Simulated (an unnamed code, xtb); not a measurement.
# Relative energy of two structures of CH7BeGaS

Structure X: a singlet given by its coordinates. Structure Y: a singlet given by its coordinates. Both are isolated molecules in the gas phase, relaxed with PBE-D3(BJ)/def2-SVP.

X (Å):

```xyz
11

C    -2.5986    2.4080    0.0208
Be   -1.1454    1.8266    0.6678
Ga    0.7727    0.3487    1.3373
S     0.1914    2.5577    2.1511
H    -2.3718    3.1124   -0.8144
H    -3.2559    1.6228   -0.4095
H    -3.2021    2.9938    0.7483
H    -0.6398    2.1852    3.1668
H     2.0961    0.5180    0.5203
H    -0.5304    0.5331    0.2101
H     0.3356   -0.7375    2.3778
```

Close contacts (Å): C1–Be2 1.69, Be2–Ga3 2.51, Be2–S4 2.13, Ga3–S4 2.42, C1–H5 1.12, C1–H6 1.11, C1–H7 1.11, Be2–H10 1.50, Ga3–H9 1.56, Ga3–H10 1.73, Ga3–H11 1.57, S4–H8 1.36.

Y (Å):

```xyz
11

C     0.6332    0.2061   -0.6600
Be   -2.7222   -0.6075    0.6761
Ga   -0.6187    0.7635    0.7594
S    -2.8027    1.3375   -0.1557
H    -3.5403   -1.6761    0.5621
H    -1.4146   -0.6806    1.3767
H    -2.6815    0.8471   -1.4237
H    -0.4555    1.7001    2.0050
H     0.9848    1.0925   -1.2245
H     1.5169   -0.2949   -0.2168
H     0.1519   -0.4966   -1.3679
```

Close contacts (Å): C1–Ga3 1.97, Be2–Ga3 2.51, Be2–S4 2.12, Ga3–S4 2.44, C1–H9 1.11, C1–H10 1.11, C1–H11 1.11, Be2–H5 1.35, Be2–H6 1.49, Ga3–H6 1.76, Ga3–H8 1.57, S4–H7 1.36.

Question: Estimate E(Y) − E(X) at the level CCSD(T)/def2-SVP + ΔMP2/def2-TZVPP.

Answer: Calculated at CCSD(T)/def2-SVP + ΔMP2/def2-TZVPP: E(Y) − E(X) = +0.098 eV, so structure X lies lower.

The same difference at several levels:

| level | geometry | E(Y) − E(X) (eV) | departure from the last row (eV) | job, with rough time for the two |
| --- | --- | --- | --- | --- |
| PBE-D3(BJ)/def2-SVP | PBE-D3(BJ)/def2-SVP | +0.179 | +0.082 | optimisation, 51 s |
| HF/def2-SVP | PBE-D3(BJ)/def2-SVP | +0.117 | +0.019 | part of the CCSD(T) run |
| MP2/def2-SVP | PBE-D3(BJ)/def2-SVP | +0.055 | −0.043 | part of the CCSD(T) run |
| CCSD(T)/def2-SVP | PBE-D3(BJ)/def2-SVP | +0.067 | −0.031 | single point |
| CCSD(T)/def2-SVP + ΔMP2/def2-TZVPP | PBE-D3(BJ)/def2-SVP | +0.098 |  | single point, 23 s |

The levels shown agree on the order. The largest departure from CCSD(T)/def2-SVP + ΔMP2/def2-TZVPP is that of PBE-D3(BJ)/def2-SVP, 0.082 eV. Levels run at GFN2-xTB geometries aren't shown. The last row adds to CCSD(T) the change of the MP2 difference between the two basis sets, here +0.031 eV.

With harmonic frequencies from PBE-D3(BJ)/def2-SVP (ideal gas, rigid rotor, one conformer each, 298.15 K, 1 atm): on the last row, ΔE + ΔZPE = +0.103 eV. A mode under 50 cm⁻¹ makes harmonic enthalpies and free energies unreliable, so none is given.

The correlated steps freeze 15 core orbitals; the filled d shell of Ga is correlated; the last core shell of Be is correlated, in a basis made for valence electrons. Run with the unnamed code; the last row on 2 threads of Intel(R) Xeon(R) 6975P-C (Granite Rapids) on a shared host.

Run times: on 2 threads of Intel Xeon 6975P-C (Granite Rapids). The machines were shared with other jobs. The unnamed code was a development build.
